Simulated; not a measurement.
`CCCCCS` + `C[CH2][Ge][OH]` → `C[CH2][Ge][O]C` + `CCCCS`  (substitution at a C–C bond)

Computed with an electronic-structure code on PBE0-D4/def2-TZVP structures; ΔE is electronic, products minus reactants. CCSD(T)/CBS adds triple-zeta CCSD(T) − MP2 to the extrapolated MP2 energy (def2 sets, frozen cores). DFT in def2-TZVPP. For Ge outer-core shells are correlated without core-valence functions, which leaves a few kJ/mol of doubt a bond. Scalar relativity is left out up to krypton. One conformer a species, not always the lowest.

`CCCCCS`:

```xyz
18

C    -0.898   -2.369   -0.467
C    -0.783   -0.855   -0.499
C     0.637   -0.374   -0.252
C     0.823    1.130   -0.384
C    -0.010    1.978    0.564
S     0.241    1.633    2.327
H    -0.268   -2.828   -1.234
H    -0.579   -2.764    0.501
H    -1.926   -2.699   -0.638
H    -1.133   -0.477   -1.468
H    -1.454   -0.430    0.255
H     0.955   -0.691    0.747
H     1.310   -0.869   -0.962
H     1.880    1.379   -0.242
H     0.572    1.440   -1.407
H     0.166    3.040    0.385
H    -1.078    1.805    0.410
H     1.546    1.949    2.366
```

`C[CH2][Ge][OH]`:

```xyz
10

C     0.609    0.704    0.340
C    -0.318    0.360   -0.812
Ge   -1.287   -1.406   -0.773
O    -0.659   -2.061    0.769
H     1.422   -0.023    0.437
H     1.080    1.683    0.214
H     0.075    0.734    1.295
H     0.220    0.374   -1.770
H    -1.104    1.119   -0.927
H    -0.038   -1.485    1.227
```

`C[CH2][Ge][O]C`:

Cartesian coordinates in Å:
```
C 0.031 1.728 -0.729
C -1.141 1.313 0.144
Ge -1.152 -0.528 0.908
O 0.405 -1.039 0.187
C 0.929 -2.326 0.399
H 0.128 1.077 -1.600
H -0.078 2.756 -1.088
H 0.975 1.661 -0.185
H -1.253 1.983 1.008
H -2.095 1.406 -0.395
H 0.284 -2.945 1.038
H 1.912 -2.249 0.874
H 1.054 -2.836 -0.561
```

`CCCCS`:

Cartesian coordinates in Å:
```
C 1.405 0.242 -1.651
C 0.994 -0.158 -0.244
C -0.451 0.200 0.069
C -0.860 -0.208 1.471
S -2.550 0.259 1.923
H 0.782 -0.256 -2.399
H 2.445 -0.021 -1.855
H 1.299 1.320 -1.800
H 1.138 -1.236 -0.111
H 1.653 0.328 0.484
H -1.113 -0.286 -0.657
H -0.606 1.277 -0.050
H -0.233 0.293 2.214
H -0.732 -1.283 1.622
H -3.173 -0.472 0.984
```

| level | ΔE (kJ/mol) | difference from CCSD(T)/CBS |
| --- | --- | --- |
| r2SCAN-D4 | 46.4 | -4.1 |
| r2SCANh-D4 | 47.5 | -3.0 |
| r2SCAN0-D4 | 49.0 | -1.5 |
| CAM-B3LYP-D4 | 44.0 | -6.5 |
| ωB97M-V | 50.3 | -0.2 |
| PBE | 43.6 | -6.9 |
| r2SCANh | 46.4 | -4.1 |
| r2SCAN0 | 47.8 | -2.7 |
| CAM-B3LYP | 40.8 | -9.7 |
| RPA@PBE/def2-TZVPP | 43.7 | -6.8 |
| MP2/def2-SVP | 47.0 | -3.5 |
| CCSD/def2-SVP | 41.2 | -9.3 |
| CCSD(T)/def2-SVP | 41.5 | -9.0 |
| CCSD(T)/def2-TZVPP | 49.0 | -1.5 |
| HF/def2-QZVPP | 33.4 | -17.1 |
| SCS-MP2/def2-QZVPP | 48.3 | -2.2 |
| CCSD(T)/CBS | 50.5 | 0 |

Largest T1 diagnostic among the species: 0.014.

At CCSD(T), def2-SVP lies −9.0 kJ/mol from the extrapolated value and def2-TZVPP −1.5 kJ/mol. From BLYP to BHLYP (50 % exact exchange), in def2-TZVPP and without D4, ΔE moves by +6.4 kJ/mol. Leaving LDA and LC-ωPBE aside and taking each functional with its dispersion term where it has one, the values, not all of them listed here, spread over 9.4 kJ/mol, from BLYP-D4 to PBE-QIDH. LDA lies +9.5 kJ/mol from PBE without D4.

CCSD(T)/CBS has its own doubt, a few kJ/mol and more with outer-core shells, so smaller differences from it don't rank the levels.

Wall-clock times of runs on species here (10 to 18 atoms): BLYP-D4/def2-TZVPP single point (4 runs), 1.1 to 8.5 s each on 2 to 4 threads, plus one NVIDIA H100 GPU for 2 of the runs; CCSD(T)/def2-SVP single point (4 runs), 3 to 12 s each on 2 to 4 threads, plus one NVIDIA H100 GPU for 2 of the runs; B3LYP-D4/def2-TZVPP single point (4 runs), 2.2 to 9 s each on 2 to 4 threads, plus one NVIDIA H100 GPU for 2 of the runs; LC-wPBE/def2-TZVPP single point (2 runs), 3.3 to 10 s each on one NVIDIA H100 GPU, with 2 threads; MP2/def2-QZVPP single point (4 runs), 9.5 to 45 s each on 2 to 4 threads, plus one NVIDIA H100 GPU for 2 of the runs; PBE0-D4/def2-TZVP vibrational analysis (3 runs), 66 s to 4.7 min each on 2 to 4 threads, plus one NVIDIA H100 GPU for one of the runs. They ran on various AMD EPYC, Arm Neoverse and Intel Xeon processors. The hosts and some GPUs were shared with other jobs. The program was a development build.
